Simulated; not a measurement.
Reactions of `C=[N][SbH][OH]`.

Calculated with an electronic-structure code (gas phase, PBE0-D4/def2-TZVP geometries, no zero-point term in ΔE). CCSD(T)/CBS is the MP2 limit (def2-TZVPP, def2-QZVPP) plus CCSD(T) − MP2 in def2-TZVPP, frozen cores. This one scheme is used for every species, atoms too. DFT in def2-TZVPP. Open shells (•) are unrestricted, without spin–orbit coupling. Spin–orbit coupling would lower the free atoms: a little for C, O. Elements past krypton have def2 core potentials. Bonds to Br, Ge, Sb, Sn are less sure, by a few kJ/mol each and by 10 to 20 or more in all where they break to atoms, as the def2 sets lack core-valence functions. Scalar relativity is left out up to krypton. Each species was taken in one conformer, which may not be the lowest.

```json
{"reaction": "`C=[N][SbH][OH]` + `OBBS` → `C=[N][SbH2]` + `OB(O)BS`", "PBE-D4 (kcal/mol)": "-28.1", "B2PLYP (kcal/mol)": "-28.3"}
{"reaction": "`C=[N][SbH][OH]` + H₂O → `[OH][SbH][OH]` + `C=N`", "PBE-D4 (kcal/mol)": "-3.8", "B2PLYP (kcal/mol)": "-4.9"}
{"reaction": "`C=[N][SbH][OH]` → C• + 4 H• + N• + O• + Sb•", "PBE-D4 (kcal/mol)": "664.6", "B2PLYP (kcal/mol)": "634.4"}
{"reaction": "`C=[N][SbH][OH]` + `O[SiH3]` → `C=[N][SbH][SiH2]O` + H₂O", "PBE-D4 (kcal/mol)": "-1.9", "B2PLYP (kcal/mol)": "2.7"}
{"reaction": "`C=[N][SbH][OH]` + `N[SiH2]CO` → `N[SiH2][SbH][OH]` + `C=NCO`", "PBE-D4 (kcal/mol)": "0.2", "B2PLYP (kcal/mol)": "1.6"}
{"reaction": "`C=[N][SbH][OH]` + H₂ → `[OH][SbH2]` + `C=N`", "PBE-D4 (kcal/mol)": "-0.6", "B2PLYP (kcal/mol)": "-2.4"}
{"reaction": "`C=[N][SbH][OH]` + HBr → `[OH][SbH][Br]` + `C=N`", "PBE-D4 (kcal/mol)": "-21.8", "B2PLYP (kcal/mol)": "-21.7"}
{"reaction": "`C=[N][SbH][OH]` + `[CH3][SnH]([OH])[Br]` → `[OH][SbH][Br]` + `C=[N][SnH]([CH3])[OH]`", "PBE-D4 (kcal/mol)": "5.6", "B2PLYP (kcal/mol)": "6.2"}
{"reaction": "`C=[N][SbH][OH]` + `C[CH2][GeH]([F])[Cl]` → `C[CH2][SbH][OH]` + `C=[N][GeH]([F])[Cl]`", "PBE-D4 (kcal/mol)": "3.6", "B2PLYP (kcal/mol)": "2.8"}
{"reaction": "`C=[N][SbH][OH]` + SiH₄ → `[OH][SbH][SiH3]` + `C=N`", "PBE-D4 (kcal/mol)": "-5.1", "B2PLYP (kcal/mol)": "-2.8"}
```

Q: Give the CCSD(T)/CBS values in the same order. (Estimate.)

A: The calculation gave: -27.8, -4.0, 643.1, -0.1, 1.0, -1.4, -21.8, 6.2, 2.4, -4.1 kcal/mol.

Largest T1 diagnostic: 0.016, for `OBBS`.

Wall-clock times of runs on species here (2 to 12 atoms): PBE-D4/def2-TZVPP single point (23 runs), 0.1 to 4.6 s each on 2 to 4 threads; CCSD(T)/def2-QZVPP single point (5 runs), 0.15 to 21 s each on 2 threads; PBE0-D4/def2-TZVP relaxation (23 runs), 0.15 s to 2.6 min each on 2 to 4 threads, plus one NVIDIA H100 GPU for one of the runs; PBE0-D4/def2-TZVP vibrational analysis (18 runs), 0.15 s to 3.1 min each on 2 to 4 threads. They ran on various AMD EPYC, Arm Neoverse and Intel Xeon processors (where recorded). Some hosts and some GPUs were shared, so the times are rough. The program was a development build.
